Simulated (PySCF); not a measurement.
## How methods differ on the ionisation energy of Es⁸⁷⁺

Es⁸⁷⁺ [Ne] 3s2 → Es⁸⁸⁺ [Ne] 3s1 [3s1/2^1, M_J = 1/2], as a difference of total energies. Calculation: PySCF 2.14, in an even-tempered Gaussian basis (17 s from 39 bohr⁻², ratio 2.4; 15 p from 51 bohr⁻², ratio 2.4; 4 d from 160 bohr⁻², ratio 2.6; 4 f from 240 bohr⁻², ratio 2.6); the two-component X2C-1e Hamiltonian. Correlated levels: 1s2 frozen; the 50 highest virtual spinors dropped. "Screened" scales the spin-orbit matrix elements by Boettger's factors to mimic the two-electron term; Breit and QED terms are absent.

| method | ionisation energy (eV) |
| --- | --- |
| GHF (spin-free) | 14482.5 |
| GMP2 (spin-free) | 14485.5 |
| GHF (screened spin-orbit) | 14478.2 |
| GMP2 (screened spin-orbit) | 14482.3 |

Question: How much does correlation contribute at GMP2 (screened spin-orbit)?

Answer: 14482.3 − (14478.2) = 4.1 eV, measured against GHF (screened spin-orbit).

Breit and QED terms and the two-electron picture change are absent.

For comparison: 14460 ± 250 eV (theoretical estimate listed by NIST; NIST Atomic Spectra Database, ionization energies).
